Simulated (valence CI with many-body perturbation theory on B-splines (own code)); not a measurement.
# Fm⁹³⁺: electric-dipole lines

Level of theory: configuration interaction combined with many-body perturbation theory (CI+MBPT): five valence electrons over a frozen Dirac-Fock core [He], radial functions for each j: 11 s, 11 p, 10 d, 8 f, 5 g, 2 h, with the one-electron correlation potential Σ1, the two-electron term Σ2, the three-electron term Σ3, Breit, model QED; selected CI, second order for the rest, scaled by the run's own slope (own B-spline code, finite nucleus).

No measured spectrum was set against this ion. As an estimate, large intervals hold to a few tenths of a per cent, small ones and those within an open d or f shell to about a per cent. Among the levels kept, up to 7700 cm⁻¹ of a level comes from second order outside the variational space, and about a tenth of that is noise between levels of different J, which matters for small intervals.

Lines 151 to 200 of 600 in falling wavelength, among levels below 29127 eV, chosen from the strongest by gf and those to the six lowest levels. Wavelengths and rates use the calculated energies. Electric multipoles are in the length gauge, E1 and E2 with the static RPA response of the core. Weak lines are less certain than strong ones. Lines between different terms over intervals too small for the method are left out, as are lines whose strength nearly cancels.

Levels are named by their leading jj configuration (3d3/2^4 stands for four electrons in 3d with j = 3/2), which in mixed levels can hold well under half, so a name can repeat and another be missing. Letters in brackets count levels of one name in rising energy.

| λ vac (nm) | Upper | Lower | A (s⁻¹) | log gf | Branch % |
| --- | --- | --- | --- | --- | --- |
| 0.6442 | (2s 2p1/2^2 2p3/2 3d3/2) J=3/2 [a] | (2s 2p1/2^2 2p3/2 3p1/2) J=5/2 | 5.23e+12 | -0.89 | 0.4 |
| 0.6438 | (2s^2 2p1/2 2p3/2 3d3/2) J=5/2 [a] | (2s^2 2p1/2 2p3/2 3p1/2) J=3/2 [a] | 1.91e+13 | -0.15 | 2.9 |
| 0.6437 | (2s^2 2p1/2 2p3/2 3p3/2) J=1/2 [a] | (2s^2 2p1/2 2p3/2 3s) J=3/2 [b] | 8.44e+12 | -0.98 | 16.6 |
| 0.6431 | (2s^2 2p1/2 2p3/2 3d3/2) J=3/2 [a] | (2s^2 2p1/2 2p3/2 3p1/2) J=3/2 [a] | 9.32e+12 | -0.64 | 0.5 |
| 0.6423 | (2s^2 2p1/2 2p3/2 3p3/2) J=3/2 [a] | (2s^2 2p1/2 2p3/2 3s) J=3/2 [b] | 2.00e+13 | -0.31 | 37.8 |
| 0.6417 | (2s 2p1/2^2 2p3/2 3d3/2) J=1/2 [a] | (2s 2p1/2^2 2p3/2 3p1/2) J=3/2 [a] | 2.58e+13 | -0.50 | 4.2 |
| 0.6416 | (2s^2 2p1/2 2p3/2 3d3/2) J=7/2 | (2s^2 2p1/2 2p3/2 3p1/2) J=5/2 | 2.53e+13 | 0.10 | 9.6 |
| 0.6416 | (2s^2 2p1/2 2p3/2 3d3/2) J=3/2 [a] | (2s^2 2p1/2 2p3/2 3p1/2) J=1/2 | 1.40e+13 | -0.46 | 0.7 |
| 0.6414 | (2s 2p1/2^2 2p3/2 3p3/2) J=5/2 [b] | (2s 2p1/2^2 2p3/2 3s) J=3/2 [b] | 3.17e+13 | 0.07 | 2.9 |
| 0.6411 | (2s^2 2p1/2 2p3/2 3p3/2) J=5/2 [a] | (2s^2 2p1/2 2p3/2 3s) J=5/2 | 1.39e+12 | -1.29 | 2.9 |
| 0.6405 | (2s 2p1/2^2 2p3/2 3d3/2) J=1/2 [b] | (2s 2p1/2^2 2p3/2 3p1/2) J=3/2 [b] | 2.88e+12 | -1.45 | 0.2 |
| 0.6403 | (2s^2 2p1/2^2 6d3/2) J=3/2 | (2s^2 2p1/2^2 5p1/2) J=1/2 | 1.37e+13 | -0.47 | 4.4 |
| 0.6402 | (2s 2p1/2^2 2p3/2 3d3/2) J=1/2 [b] | (2s 2p1/2^2 2p3/2 3p1/2) J=1/2 | 2.25e+13 | -0.56 | 1.7 |
| 0.6395 | (2s^2 2p1/2 2p3/2 3p3/2) J=1/2 [a] | (2s^2 2p1/2 2p3/2 3s) J=1/2 | 2.27e+13 | -0.56 | 44.6 |
| 0.6388 | (2s^2 2p1/2 2p3/2 3d3/2) J=1/2 [a] | (2s^2 2p1/2 2p3/2 3p1/2) J=3/2 [a] | 2.21e+12 | -1.57 | 0.2 |
| 0.6383 | (2s 2p1/2^2 2p3/2 3p3/2) J=7/2 | (2s 2p1/2^2 2p3/2 3s) J=5/2 | 2.94e+13 | 0.16 | 77.8 |
| 0.6382 | (2s^2 2p1/2 2p3/2 3p3/2) J=3/2 [a] | (2s^2 2p1/2 2p3/2 3s) J=5/2 | 4.41e+12 | -0.97 | 8.3 |
| 0.6382 | (2s^2 2p1/2 2p3/2 3p3/2) J=3/2 [a] | (2s^2 2p1/2 2p3/2 3s) J=1/2 | 8.28e+12 | -0.69 | 15.7 |
| 0.6381 | (2s 2p1/2^2 2p3/2 3p3/2) J=5/2 [a] | (2s 2p1/2^2 2p3/2 3s) J=3/2 [a] | 1.31e+13 | -0.32 | 0.6 |
| 0.6374 | (2s^2 2p1/2 2p3/2 3p3/2) J=7/2 | (2s^2 2p1/2 2p3/2 3s) J=5/2 | 3.66e+13 | 0.25 | 68.6 |
| 0.6373 | (2s^2 2p1/2 2p3/2 3d3/2) J=1/2 [a] | (2s^2 2p1/2 2p3/2 3p1/2) J=1/2 | 2.29e+13 | -0.55 | 1.7 |
| 0.6361 | (2s^2 2p1/2 2p3/2 3d5/2) J=3/2 [a] | (2s 2p1/2^2 2p3/2 3s) J=3/2 [a] | 2.02e+12 | -1.31 | 0.1 |
| 0.6361 | (2s^2 2p1/2 2p3/2 3p3/2) J=5/2 [a] | (2s^2 2p1/2 2p3/2 3s) J=3/2 [a] | 3.58e+13 | 0.12 | 73.5 |
| 0.6356 | (2s^2 2p1/2 2p3/2 3d3/2) J=5/2 [b] | (2s^2 2p1/2 2p3/2 3p1/2) J=5/2 | 7.92e+12 | -0.54 | 0.1 |
| 0.6346 | (2s^2 2p1/2 2p3/2 3p3/2) J=1/2 [a] | (2s^2 2p1/2 2p3/2 3s) J=3/2 [a] | 5.19e+12 | -1.20 | 10.2 |
| 0.6335 | (2s 2p1/2^2 2p3/2 3p3/2) J=1/2 [a] | (2s 2p1/2^2 2p3/2 3s) J=3/2 [a] | 3.00e+13 | -0.44 | 2.2 |
| 0.6334 | (2s^2 2p1/2^2 6p3/2) J=3/2 | (2s^2 2p1/2^2 5s) J=1/2 | 5.43e+12 | -0.88 | 5.2 |
| 0.6334 | (2s^2 2p1/2 2p3/2 3d3/2) J=3/2 [b] | (2s^2 2p1/2 2p3/2 3p1/2) J=5/2 | 5.45e+12 | -0.88 | 0.1 |
| 0.6332 | (2s^2 2p1/2 2p3/2 3p3/2) J=3/2 [a] | (2s^2 2p1/2 2p3/2 3s) J=3/2 [a] | 3.37e+12 | -1.09 | 6.4 |
| 0.6327 | (2s^2 2p1/2 2p3/2 3d3/2) J=5/2 [b] | (2s^2 2p1/2 2p3/2 3p1/2) J=3/2 [a] | 2.13e+12 | -1.12 | 0.0 |
| 0.6321 | (2s 2p1/2^2 2p3/2 3p3/2) J=3/2 [b] | (2s 2p1/2^2 2p3/2 3s) J=3/2 [b] | 1.66e+13 | -0.40 | 1.9 |
| 0.6308 | (2s^2 2p1/2^2 3p3/2) J=3/2 | (2s^2 2p1/2^2 3s) J=1/2 | 3.80e+13 | -0.04 | 80.4 |
| 0.6308 | (2s 2p1/2^2 2p3/2 3p3/2) J=3/2 [a] | (2s 2p1/2^2 2p3/2 3s) J=5/2 | 6.96e+12 | -0.78 | 0.7 |
| 0.6305 | (2s^2 2p1/2 2p3/2 3d3/2) J=3/2 [b] | (2s^2 2p1/2 2p3/2 3p1/2) J=3/2 [a] | 4.75e+12 | -0.95 | 0.1 |
| 0.6294 | (2s 2p1/2^2 2p3/2 3p3/2) J=1/2 [b] | (2s 2p1/2^2 2p3/2 3s) J=3/2 [b] | 2.01e+12 | -1.62 | 0.4 |
| 0.6288 | (2s^2 2p1/2 2p3/2 3p3/2) J=3/2 [b] | (2s^2 2p1/2 2p3/2 3s) J=3/2 [b] | 8.83e+12 | -0.68 | 19.0 |
| 0.6288 | (2s^2 2p1/2 2p3/2 3d5/2) J=5/2 [b] | (2s 2p1/2^2 2p3/2 3s) J=3/2 [a] | 1.77e+12 | -1.20 | 0.0 |
| 0.6266 | (2s^2 2p1/2 2p3/2 3p3/2) J=5/2 [b] | (2s^2 2p1/2 2p3/2 3s) J=3/2 [b] | 1.90e+13 | -0.17 | 36.6 |
| 0.6264 | (2s^2 2p1/2 2p3/2 3d5/2) J=7/2 [a] | (2s 2p1/2^2 2p3/2 3s) J=5/2 | 7.24e+12 | -0.47 | 4.4 |
| 0.6263 | (2s 2p1/2^2 2p3/2 3p3/2) J=3/2 [b] | (2s 2p1/2^2 2p3/2 3s) J=1/2 | 2.11e+13 | -0.30 | 2.4 |
| 0.6253 | (2s^2 2p1/2 2p3/2 3d3/2) J=1/2 [b] | (2s^2 2p1/2 2p3/2 3p1/2) J=3/2 [a] | 8.26e+12 | -1.01 | 0.1 |
| 0.6249 | (2s^2 2p1/2 2p3/2 3p3/2) J=3/2 [b] | (2s^2 2p1/2 2p3/2 3s) J=5/2 | 3.31e+12 | -1.11 | 7.1 |
| 0.6249 | (2s^2 2p1/2 2p3/2 3p3/2) J=3/2 [b] | (2s^2 2p1/2 2p3/2 3s) J=1/2 | 1.32e+13 | -0.51 | 28.3 |
| 0.6237 | (2s 2p1/2^2 2p3/2 3p3/2) J=1/2 [b] | (2s 2p1/2^2 2p3/2 3s) J=1/2 | 3.02e+13 | -0.45 | 6.2 |
| 0.6229 | (2s 2p1/2^2 2p3/2 3p3/2) J=5/2 [a] | (2s 2p1/2^2 2p3/2 3s) J=5/2 | 1.76e+13 | -0.21 | 0.9 |
| 0.6227 | (2s^2 2p1/2 2p3/2 3p3/2) J=5/2 [b] | (2s^2 2p1/2 2p3/2 3s) J=5/2 | 1.95e+13 | -0.17 | 37.7 |
| 0.6201 | (2s^2 2p1/2 2p3/2 3p3/2) J=3/2 [b] | (2s^2 2p1/2 2p3/2 3s) J=3/2 [a] | 1.45e+13 | -0.48 | 31.2 |
| 0.6180 | (2s^2 2p1/2 2p3/2 3p3/2) J=5/2 [b] | (2s^2 2p1/2 2p3/2 3s) J=3/2 [a] | 7.90e+11 | -1.57 | 1.5 |
| 0.6143 | (2s^2 2p1/2 2p3/2 3p3/2) J=1/2 [b] | (2s^2 2p1/2 2p3/2 3s) J=3/2 [b] | 3.09e+13 | -0.46 | 46.4 |
| 0.6140 | (2s^2 2p1/2 2p3/2 3d5/2) J=5/2 [b] | (2s 2p1/2^2 2p3/2 3s) J=5/2 | 3.29e+12 | -0.95 | 0.0 |

(1) How does gf follow from A for the line at 0.6383 nm?

Answers

(1) gf = 1.4992 × (2J+1)_upper × A / σ², with σ = 15666626 cm⁻¹ and 2J+1 = 8: gf = 1.44.

Timing: the run behind this took 2.2 min of wall time on one thread of Arm Neoverse V1. The host was shared, so the time is rough.
